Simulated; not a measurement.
The same redistribution along the group O, S, Se.

Isolated molecules relaxed with PBE0-D4/def2-TZVP; ΔE leaves out vibrations. CCSD(T)/CBS is the MP2 limit (def2-TZVPP, def2-QZVPP) plus CCSD(T) − MP2 in def2-TZVPP, frozen cores. DFT in def2-TZVPP. For Se outer-core shells are correlated without core-valence functions, which leaves a few kJ/mol of doubt a bond. Scalar relativity is left out up to krypton. Each species was taken in one conformer, which may not be the lowest.

| reaction | ωB97X-V (kcal/mol) |
| --- | --- |
| `COCF` + `CB(N)C[SiH3]` → `FCO[SiH3]` + `CCB(C)N` | -23.9 |
| `CSCF` + `CB(N)C[SiH3]` → `FCS[SiH3]` + `CCB(C)N` | -8.1 |
| `C[Se]CF` + `CB(N)C[SiH3]` → `FC[Se][SiH3]` + `CCB(C)N` | -8.6 |

Task: Give the CCSD(T)/CBS values in the same order. (Best estimate.)

Result: Computed: -25.2, -8.4, -9.0 kcal/mol.

Largest T1 diagnostic: 0.012, for `FCS[SiH3]`.

Wall times of runs on species here: PBE0-D4/def2-TZVP vibrational analysis (7 runs), 52 s to 4.4 min each. They ran on 2 to 4 threads of Arm Neoverse V1 (where recorded). Some shared hosts; development build.
